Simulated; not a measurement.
Starting geometry of a relaxation: Trichloroethylene (intended: SMILES ClC=C(Cl)Cl), torsions set: Cl1-C2-C3-Cl4 = 120 deg.

```xyz
6

Cl     1.8975     0.9515     0.0041
C      0.6827    -0.2522    -0.0289
C     -0.6135     0.0445     0.0029
Cl    -1.7218    -0.3816    -1.2295
Cl    -1.2848     0.9057     1.3284
H      1.0399    -1.2680    -0.0768
```
Charge 0, spin multiplicity 1.

Method: B3LYP (VWN5)-D3(BJ)/def2-TZVP, restricted.

After 10 energy evaluations the energy has fallen by 36.3 kcal/mol and the intended bonds are there. The end point (Cs): minimum. The set torsions now read 180°.

Final geometry:
Bonds (Å): Cl1–C2 1.718, C2–C3 1.329, C2–H6 1.079, C3–Cl4 1.730, C3–Cl5 1.717; angles (°): Cl1–C2–C3 124.1, Cl1–C2–H6 115.1, C3–C2–H6 120.8, C2–C3–Cl4 120.0, C2–C3–Cl5 124.3, Cl4–C3–Cl5 115.6.

Bonds are judged by distance (1.2 times the sum of covalent radii, 1.32 for bridging hydrogen, 1.5 where pieces are held stiffly; atoms across a flat four-ring of two O, N, S or halogen bridges, and doubly bridged s-block atoms, are not joined).
